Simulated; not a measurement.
Reactions of FH5SSi2, SMILES `F[SiH2][SiH2]S`.

Program: an electronic-structure code. Geometries: PBE0-D4/def2-TZVP. ΔE: electronic, gas phase. CCSD(T)/CBS is the MP2 limit (def2-TZVPP, def2-QZVPP) plus CCSD(T) − MP2 in def2-TZVPP, frozen cores. This one scheme is used for every species. Functionals use def2-TZVPP. def2 core potentials past Kr. For Se, Sn outer-core shells are correlated without core-valence functions, which leaves a few kJ/mol of doubt a bond. Scalar relativity is left out up to krypton. One conformer a species, not always the lowest.

```
                                                                 reaction  HF/CBS(def2) (eV)  B2PLYP (eV)  CCSD(T)/CBS(def2) (eV)
      `F[SiH2][SiH2]S` + `[SeH][SnH3]` → `F[SiH2][SeH]` + `S[SiH2][SnH3]`              -0.14        -0.24                   -0.26
                                     `F[SiH2][SiH2]S` → `F[SiH]([SiH3])S`              -0.12        -0.17                   -0.16
                            `F[SiH2][SiH2]S` + H₂ → `F[SiH2][SiH3]` + H₂S               0.12         0.30                    0.37
                      `F[SiH2][SiH2]S` + `C=O` → `O=C[SiH2][SiH2]F` + H₂S               0.79         0.75                    0.76
                      `F[SiH2][SiH2]S` + `OCO` → `OCO[SiH2]S` + `F[SiH3]`              -1.28        -1.13                   -1.10
                          `F[SiH2][SiH2]S` + H₂O → `O[SiH2][SiH2]F` + H₂S              -0.44        -0.29                   -0.19
                      `F[SiH2][SiH2]S` + `C=C` → `C=C[SiH2][SiH2]S` + H–F               1.57         1.31                    1.18
`F[SiH2][SiH2]S` + `CO[C](=N)[SnH3]` → `COC(=N)[SiH2]F` + `S[SiH2][SnH3]`              -0.72        -0.68                   -0.68
                       `F[SiH2][SiH2]S` + CH₃SH → `CS[SiH2][SiH2]S` + H–F               1.08         0.73                    0.55
`F[SiH2][SiH2]S` + `C=C[Si](O)(O)O` → `C=C[SiH2][SiH2]S` + `O[Si](O)(O)F`              -0.33        -0.34                   -0.38
```

Largest T1 diagnostic: 0.015, for `C=O`.

Wall times of runs on species here (2 to 13 atoms): PBE0-D4/def2-TZVPP single point (24 runs), 0.05 to 10 s each on 2 to 4 threads; MP2/def2-QZVPP single point (14 runs), 7 to 88 s each on 2 to 4 threads; PBE0-D4/def2-TZVP relaxation (24 runs), 0.15 s to 3.1 min each on 2 to 4 threads; CCSD(T)/def2-TZVPP single point (24 runs), 0.1 s to 15 min each on 2 to 4 threads, plus one NVIDIA H100 GPU for one of the runs. They ran on various AMD EPYC, Arm Neoverse and Intel Xeon processors (where recorded). Some hosts and some GPUs were shared, and the program was a development build.
